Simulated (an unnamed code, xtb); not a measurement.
Breaking the Al1–H2 bond in C2H5Al (SMILES C=[CH][AlH2]) (multiplicity 1 held, fragments rigid). Energies count from the point at 1.582 Å.
Geometry at that point (charge 0, multiplicity 1):
| atom | x (Å) | y (Å) | z (Å) |
|---|---|---|---|
| Al | -0.1364 | 0.1629 | 1.1626 |
| H | -0.8151 | 1.5910 | 1.2176 |
| H | 0.1783 | -0.6444 | 2.4857 |
| C | 0.2915 | -0.5524 | -0.5896 |
| C | 0.0180 | 0.1449 | -1.6988 |
| H | 0.7594 | -1.5259 | -0.7301 |
| H | 0.2417 | -0.2199 | -2.6984 |
| H | -0.4483 | 1.1257 | -1.6579 |

R- and RO- levels are restricted; in cc, def2 and unpolarised 6-31G sets they are followed outwards from rest. Unrestricted levels (U-) break spin symmetry where that is lower. Active spaces are followed from a long bond inwards. Levels need not reach the same state.

Cores are frozen in the correlated methods.

Run with the unnamed code with Gaussian orbitals; xtb for the GFN methods. Each number belongs to the level named beside it. The GFN methods have no spin term and hold the electronic entropy of 300 K.

```tsv
level	energy at R = 5.063 Å (kcal/mol)
GFN2-xTB	107.31
R-MP2/cc-pV(D+d)Z	118.14
U-MP2/cc-pV(D+d)Z	83.03
R-CCSD/cc-pV(D+d)Z	92.51
U-CCSD/cc-pV(D+d)Z	85.25
CASSCF(2,2)/cc-pV(D+d)Z	[?]
SC-NEVPT2 on CASSCF(2,2)/cc-pV(D+d)Z	81.64
FIC-NEVPT4(SD) on CASSCF(2,2)/cc-pV(D+d)Z	84.76
FIC-MRCISD+Q on CASSCF(2,2)/cc-pV(D+d)Z	85.24
```

At this distance R-CCSD ends too high (92.51 kcal/mol, against 85.25 for U-CCSD and 85.24 for FIC-MRCISD+Q), as does R-MP2: this is a failure of these methods on a closed-shell reference once the bond is broken, not the bond's true energy.

Q: What belongs in the gaps?

A: 
- CASSCF(2,2)/cc-pV(D+d)Z, energy at R = 5.063 Å (kcal/mol): 77.63

Doubts at one or more of the structures used: a restricted determinant that unrestricted orbitals would lower (R-MP2/cc-pV(D+d)Z, R-CCSD/cc-pV(D+d)Z); a spin-contaminated determinant (U-MP2/cc-pV(D+d)Z, U-CCSD/cc-pV(D+d)Z); other coupled-cluster roots lie near (R-CCSD/cc-pV(D+d)Z); T1 above 0.05 (R-CCSD/cc-pV(D+d)Z).
